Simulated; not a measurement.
## Reading a saddle point

A first-order saddle point of GeH6O, closed shell, PBE0-D4/def2-TZVP, with one imaginary mode of 1338i cm⁻¹:

Ge1  (-0.023, 0.400, 0.625)
H2  (-0.936, 0.619, -1.040)
H3  (0.963, -0.358, 1.562)
H4  (-1.416, 0.198, 1.243)
H5  (0.462, 1.850, 0.535)
H6  (-0.261, -0.203, -1.293)
O7  (0.648, -0.775, -0.875)
H8  (0.563, -1.730, -0.757)
(Å)

Computed with an electronic-structure code (basis: def2-TZVPP and def2-QZVPP); correlated methods freeze the cores. Filled d shells of the heavier atoms are correlated. The def2 sets are not built for correlating such inner shells, so the correlated values are less sure here. Extrapolation: Hartree–Fock as exp(−7.88 √X), correlation as X^−2.97.

Q: Which contacts change along the imaginary mode, and what lies on either side? (A judgement: the text doesn't fix the answer.)

A: By the calculation: The step is GeH₄ + H₂O → GeH₄O ([OH][GeH3]) + H₂, with the molecules in contact on both sides. Shortening one way: Ge1–O7, H2–H6; lengthening the same way: Ge1–H2, H6–O7.
```csv
pair,one side (Å),saddle (Å),other side (Å)
Ge1–O7,3.25,2.02,1.78
H2–H6,3.05,1.09,0.75
Ge1–H2,1.53,1.91,4.32
H6–O7,0.96,1.15,2.54
```

Q: Which side is lower, and how far does the saddle lie above each? (To be estimated.)

A: By the calculation: The side with Ge1–H2, H6–O7 short is lower by 0.074 eV; the saddle lies 2.238 eV above it and 2.164 eV above the other (CCSD(T) at an estimated basis limit (MP2 extrapolated from triple and quadruple zeta, plus CCSD(T) − MP2 in triple zeta); electronic energies).

No T1 diagnostic of these runs exceeds 0.014.

Labels in which every atom is bracketed show which atoms are joined, not bond orders.

For scale, one of the runs: CCSD(T)/def2-TZVPP, 163 basis functions (an equivalent command: `dft run in.yaml --threads 2`). Hardware: 2 CPU threads, shared host. Wall time 20 s; peak host memory 1.3 GiB.
